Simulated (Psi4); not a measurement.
CH$_{4}$OSn, singlet, geometry from GFN2-xTB (such geometries of metal compounds can be far from the true shape) (core potentials on Sn).

The Psi4 input:
```
memory 2 GB

molecule {
0 1
Sn    0.09151514   -0.07995381    0.38387472
C     0.30527759    1.69073303   -1.01416190
H    -0.35858917    2.51208017   -0.73250217
H     0.04344722    1.38574300   -2.02654576
H     1.32020666    2.09559910   -1.03406474
O    -0.79065339   -1.24961512   -1.05231062
H    -1.08725985   -2.14320881   -0.89716719
}

set {
  basis def2-sv(p)
}

energy('cam-b3lyp')
print_variables()
```

Q: Predict the number of basis functions from CAM-B3LYP/def2-SV(P) run with Psi4.

A: 62

Q: Give the dipole moment at the level CAM-B3LYP/def2-SV(P).

A: 1.68 D

Q: What nuclear repulsion energy does CAM-B3LYP/def2-SV(P) give?

A: 119.7062 Eh

Q: What is the computed total energy (CAM-B3LYP/def2-SV(P))?

A: -329.8612 Eh
